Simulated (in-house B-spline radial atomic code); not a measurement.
Ionisation energies with and without relativity, with size and susceptibility from the Dirac run. Dirac energy differences include first-order Breit, QED and recoil terms. NIST's values go from ground level to ground level; the uncertainty of those that are theory runs from under 0.1 % in few-electron ions to several per cent in heavy many-electron ones. Computed with an all-electron radial atomic-structure program (B-spline basis): non-relativistic Hartree-Fock and Dirac-Hartree-Fock, averages of the configuration (point nuclei without relativity, finite nuclei with it).

For ions that NIST doesn't list, the configuration is carried over from the isoelectronic series.

Some pairs differ by more than the removed electron.

```
ion           configuration     configuration after  ionisation non-relativistic (eV)  ionisation Dirac Breit and QED (eV)  tabulated value (eV)  tabulated kind  radius at density 0.001 (bohr)  diamagnetic susceptibility (10⁻⁶ cm³/mol)
 Cl            [Ne] 3s2 3p5            [Ne] 3s2 3p4                            12.670                               12.651              12.96763        measured                           3.888                                     -21.84
  K                [Ar] 4s1            [Ne] 3s2 3p6                             4.006                                4.020              4.340664        measured                           4.348                                    -40.347
 Ti            [Ar] 3d2 4s2            [Ar] 3d2 4s1                             5.795                                5.836               6.82812        measured                           4.924                                    -39.413
  V            [Ar] 3d3 4s2                [Ar] 3d4                             6.604                                6.846              6.746187        measured                           4.824                                    -37.294
 Cu           [Ar] 3d10 4s1               [Ar] 3d10                             6.408                                6.560               7.72638        measured                           4.113                                    -25.148
 Rh            [Kr] 4d8 5s1                [Kr] 4d8                             5.712                                6.074                7.4589        measured                           4.429                                    -41.476
 Xe       [Kr] 4d10 5s2 5p6       [Kr] 4d10 5s2 5p5                            11.685                               11.668              12.12984        measured                           4.414                                    -48.469
 Eu            [Xe] 4f7 6s2            [Xe] 4f7 6s1                             4.496                                4.741              5.670385        measured                           5.345                                    -69.867
 Po  [Xe] 4f14 5d10 6s2 6p4  [Xe] 4f14 5d10 6s2 6p3                             8.532                                8.576               8.41807        measured                           4.748                                    -60.791
 Ra                [Rn] 7s2                [Rn] 7s1                             3.907                                4.351              5.278424        measured                           5.572                                    -92.321
 Ac            [Rn] 6d1 7s2                [Rn] 7s2                             6.057                                4.277              5.380235        measured                           5.625                                    -92.229
 Es           [Rn] 5f11 7s2           [Rn] 5f11 7s1                             4.382                                5.260                6.3684        measured                           5.162                                    -74.216
 Cn      [Rn] 5f14 6d10 7s2      [Rn] 5f14 6d10 7s1                             6.240                               11.573                     -               -                           4.299                                    -61.767
 Fl  [Rn] 5f14 6d10 7s2 7p2  [Rn] 5f14 6d10 7s2 7p1                             5.887                                6.228                     -               -                           4.819                                     -74.59
```

Time and hardware: 56 timed runs behind this took 0.03 to 3.4 s of wall time each (median 0.59 s), on one thread (processor not recorded).
